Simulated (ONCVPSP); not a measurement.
## Building the ONCV potential for Ru (LDA (Perdew-Zunger), scalar-relativistic).

Input for ONCVPSP 4.0.1:

```
# ATOM AND REFERENCE CONFIGURATION
# atsym  z   nc   nv     iexc    psfile
  Ru 44.00    7    3        3      upf
#
#   n    l    f
    1    0    2.00
    2    0    2.00
    2    1    6.00
    3    0    2.00
    3    1    6.00
    3    2   10.00
    4    0    2.00
    4    1    6.00
    4    2    7.00
    5    0    1.00
#
# PSEUDOPOTENTIAL AND OPTIMIZATION
# lmax
    2
#
#   l,   rc,      ep,       ncon, nbas, qcut
    0    2.55    0.00    4    9    2.00
    1    1.80    0.00    3    8    6.00
    2    1.30    0.00    4    8    6.30
#
# LOCAL POTENTIAL
# lloc, lpopt,  rc(5),   dvloc0
    4    1    1.15    6.00
#
# VANDERBILT-KLEINMAN-BYLANDER PROJECTORs
# l, nproj, debl
    0    2    1.60
    1    2    3.60
    2    2    2.90
#
# MODEL CORE CHARGE
# icmod, fcfact, rcfact
    3    5.50    1.75
#
# LOG DERIVATIVE ANALYSIS
# epsh1, epsh2, depsh
   -3.00    5.00    0.02
#
# OUTPUT GRID
# rlmax, drl
    6.00    0.01
#
# TEST CONFIGURATIONS
# ncnf
    4
# nvcnf
#   n    l    f
    3
    4    1    6.00
    4    2    7.00
    5    0    0.00
#
    3
    4    1    6.00
    4    2    6.00
    5    0    0.00
#
    3
    4    1    6.00
    4    2    5.00
    5    0    0.00
#
    3
    4    1    6.00
    4    2    7.50
    5    0    0.50
#
```

Command:

```bash
oncvpsp.x < Ru.dat > Ru.out
```

Output (shortened: citation, most of the input echo, consistency checks and plot data are left out):

```
ONCVPSP  (Optimized Norm-Conservinng Vanderbilt PSeudopotential)
scalar-relativistic version 4.0.1

#   n    l    f        energy (Ha)
    1    0    2.00    -8.0512545E+02
    2    0    2.00    -1.1579061E+02
    2    1    6.00    -1.0377773E+02
    3    0    2.00    -2.0371319E+01
    3    1    6.00    -1.6423771E+01
    3    2   10.00    -1.0050945E+01
    4    0    2.00    -2.8091598E+00
    4    1    6.00    -1.7098985E+00
    4    2    7.00    -1.9852881E-01
    5    0    1.00    -1.6604104E-01

Reference configufation results
  iterations    29
  all-electron total energy (Ha)   -4.52627703D+03

Begin loop to  construct optimized pseudo wave functions
and semi-local pseudopoentials for all angular momenta

   Wellstate for l =  0  n =  7
     eigenvalue =   1.4340
     asymptotic potential =   1.9340
     half-point radius =  5.2310

Calculating optimized projector #   1

 for l=   0

    Fraction of norm inside rc  0.288170
    Optimizing pswf for qcut=   2.00 a_B^-1,  ecut=   2.00 Ha
    Residual kinetic energy error=  6.15D-03 Ha

    Energy error per electron        Cutoff
         Ha          eV             Ha
         0.01000     0.27211        1.63
         0.00100     0.02721        7.91
         0.00010     0.00272       32.66
         0.00001     0.00027       38.43

Calculating optimized projector #   2

 for l=   0

    Fraction of norm inside rc  0.141573
    Optimizing pswf for qcut=   2.00 a_B^-1,  ecut=   2.00 Ha
    Residual kinetic energy error=  1.58D-01 Ha

    Energy error per electron        Cutoff
         Ha          eV             Ha
         0.01000     0.27211        5.24
         0.00100     0.02721       14.28
         0.00010     0.00272       34.78
         0.00001     0.00027       41.09

   Wellstate for l =  1  n =  6
     eigenvalue =   1.8901
     asymptotic potential =   2.3901
     half-point radius =  3.3811

Calculating optimized projector #   1

 for l=   1

    Fraction of norm inside rc  0.933706
    Optimizing pswf for qcut=   6.01 a_B^-1,  ecut=  18.05 Ha
    Residual kinetic energy error=  1.94D-05 Ha

    Energy error per electron        Cutoff
         Ha          eV             Ha
         0.01000     0.27211       11.29
         0.00100     0.02721       14.09
         0.00010     0.00272       16.49
         0.00001     0.00027       22.29

Calculating optimized projector #   2

 for l=   1

    Fraction of norm inside rc  0.140687
    Optimizing pswf for qcut=   6.01 a_B^-1,  ecut=  18.05 Ha
    Residual kinetic energy error=  2.62D-05 Ha

    Energy error per electron        Cutoff
         Ha          eV             Ha
         0.01000     0.27211       11.03
         0.00100     0.02721       14.26
         0.00010     0.00272       16.74
         0.00001     0.00027       21.66

   Wellstate for l =  2  n =  6
     eigenvalue =   2.7015
     asymptotic potential =   3.2015
     half-point radius =  3.3030

Calculating optimized projector #   1

 for l=   2

    Fraction of norm inside rc  0.366266
    Optimizing pswf for qcut=   6.31 a_B^-1,  ecut=  19.92 Ha
    Residual kinetic energy error=  5.85D-03 Ha

    Energy error per electron        Cutoff
         Ha          eV             Ha
         0.01000     0.27211       18.50
         0.00100     0.02721       40.67
         0.00010     0.00272      125.82
         0.00001     0.00027      145.04

Calculating optimized projector #   2

 for l=   2

    Fraction of norm inside rc  0.083523
    Optimizing pswf for qcut=   6.31 a_B^-1,  ecut=  19.92 Ha
    Residual kinetic energy error=  8.93D-03 Ha

    Energy error per electron        Cutoff
         Ha          eV             Ha
         0.01000     0.27211       19.57
         0.00100     0.02721       25.92
         0.00010     0.00272       48.92
         0.00001     0.00027       91.25

Construct Vanderbilt / Kleinmman-Bylander projectors

B matrix Hermiticity error, ll=   0
   1   2   -6.5313E-05

  Orthonormal projector coefficients  6.4043E+00  1.0500E+00

B matrix Hermiticity error, ll=   1
   1   2   -4.4275E-04

  Orthonormal projector coefficients  2.4369E+00  8.2349E-01

B matrix Hermiticity error, ll=   2
   1   2   -2.8750E-04

  Orthonormal projector coefficients  7.7818E+00 -9.9052E-01

Model core correction analysis
  based on d2Exc/dn_idn_j

d2excae - all-electron derivatives

   -2.661721D-02   -1.738563D-02   -2.492639D-03
   -1.738564D-02   -1.720849D-02   -9.280577D-03
   -2.492486D-03   -9.277488D-03   -2.626083D-02

d2excps - pseudofunction derivatives with no core correction

   -3.604230D-02   -2.162740D-02   -2.744797D-03
   -2.162772D-02   -1.974819D-02   -9.786350D-03
   -2.744616D-03   -9.783227D-03   -2.627855D-02

rms 2nd derivative error    3.828393E-03

rmatch, rhocmatch    0.7406   13.0879

Teter function model core charge with specified parameters

d2excps - pseudofunction derivatives with core correction

   -2.201399D-02   -1.529478D-02   -2.404777D-03
   -1.529461D-02   -1.634342D-02   -9.567586D-03
   -2.404581D-03   -9.564485D-03   -2.625345D-02

rms 2nd derivative error    1.851794E-03

Pseudoatom total energy  -69.036170

Diagnostic tests using Vanderbilt-Kleinman-Bylander pseudopotentials
  1 or more projectors used as specified by nproj input data

   l    rcore       rmatch      e in        delta e   norm test  slope test

   0   2.5548041   2.6323735  -0.1660410   0.0000006   1.0003006   1.0002070
   0   2.5548041   2.6323735   1.4339590   0.0000011   1.0001412   1.0001412

   1   1.8058211   1.8606498  -1.7098985  -0.0000119   1.0001130   1.0001090
   1   1.8058211   1.8606498   1.8901015   0.0001027   1.0002068   1.0002068

   2   1.3073256   1.3470189  -0.1985288   0.0000160   1.0001037   1.0001706
   2   1.3073256   1.3470189   2.7014712   0.0000434   1.0002838   1.0002838

 Testing for bound ghosts
   n   l    E NL Schr. Eq   E Basis Diag.   E Cutoff

       0                       -0.192052     53.12  WARNING - GHOST(-)
   1   0       -0.166040       -0.161999     53.12

   2   1       -1.709910       -1.709895     93.34

   3   2       -0.198513       -0.174717    200.96

 Testing for highly-localized positive-energy ghosts
       l    <radius>/rc     E Basis Diag.   E Cutoff

Test configuration 0

   n   l     f        eae           eps        diff
   1   0  2.0000 -805.12544694
   2   0  2.0000 -115.79061261
   2   1  6.0000 -103.77773285
   3   0  2.0000  -20.37131925
   3   1  6.0000  -16.42377063
   3   2 10.0000  -10.05094513
   4   0  2.0000   -2.80915981
   4   1  6.0000   -1.70989852   -1.70991042   -1.19D-05
   4   2  7.0000   -0.19852881   -0.19851278    1.60D-05
   5   0  1.0000   -0.16604104   -0.16604048    5.58D-07

    Total energies and differences
      AE_ref= -4.52627703D+03  AE_tst= -4.52627703D+03  dif=  0.00D+00
      PS_ref= -6.90361700D+01  PS_tst= -6.90361700D+01  dif=  1.85D-13
      PSP excitation error= -1.85D-13

Test configuration 1

   n   l     f        eae           eps        diff
   1   0  2.0000 -805.39932708
   2   0  2.0000 -116.06041084
   2   1  6.0000 -104.04780158
   3   0  2.0000  -20.64246309
   3   1  6.0000  -16.69490116
   3   2 10.0000  -10.32171608
   4   0  2.0000   -3.08356820
   4   1  6.0000   -1.98541437   -1.98369041    1.72D-03
   4   2  7.0000   -0.47049890   -0.47023850    2.60D-04

    Total energies and differences
      AE_ref= -4.52627703D+03  AE_tst= -4.52599724D+03  dif=  2.80D-01
      PS_ref= -6.90361700D+01  PS_tst= -6.87560323D+01  dif=  2.80D-01
      PSP excitation error= -3.51D-04

Test configuration 2

   n   l     f        eae           eps        diff
   1   0  2.0000 -805.87571539
   2   0  2.0000 -116.54101352
   2   1  6.0000 -104.52805557
   3   0  2.0000  -21.12066819
   3   1  6.0000  -17.17309680
   3   2 10.0000  -10.80039596
   4   0  2.0000   -3.55009837
   4   1  6.0000   -2.44587448   -2.44457017    1.30D-03
   4   2  6.0000   -0.89581931   -0.89560696    2.12D-04

    Total energies and differences
      AE_ref= -4.52627703D+03  AE_tst= -4.52531969D+03  dif=  9.57D-01
      PS_ref= -6.90361700D+01  PS_tst= -6.80787302D+01  dif=  9.57D-01
      PSP excitation error= -9.41D-05

Test configuration 3

   n   l     f        eae           eps        diff
   1   0  2.0000 -806.43331679
   2   0  2.0000 -117.10489178
   2   1  6.0000 -105.09150117
   3   0  2.0000  -21.67833750
   3   1  6.0000  -17.73074377
   3   2 10.0000  -11.35901120
   4   0  2.0000   -4.08382497
   4   1  6.0000   -2.97045941   -2.97074063   -2.81D-04
   4   2  5.0000   -1.38049020   -1.38105228   -5.62D-04

    Total energies and differences
      AE_ref= -4.52627703D+03  AE_tst= -4.52418602D+03  dif=  2.09D+00
      PS_ref= -6.90361700D+01  PS_tst= -6.69448848D+01  dif=  2.09D+00
      PSP excitation error= -2.77D-04

Test configuration 4

psatom: WARNING lschvkbb convergence error n,l,iter=   1   0  22
ea(ii),et,emin,emax -1.599979E-01 -1.696813E-01 -1.696813E-01 -1.696813E-01
run_config: WARNING for fully non-local PS atom, stg. 1
 WARNING no output for configuration 5
```

Note: ghosts flagged at negative energy: s at -5.2 eV; no localised positive-energy state flagged. A true bound ghost makes a file unfit for plane-wave use.

The run took about 4.4 s on one core of a shared server CPU.
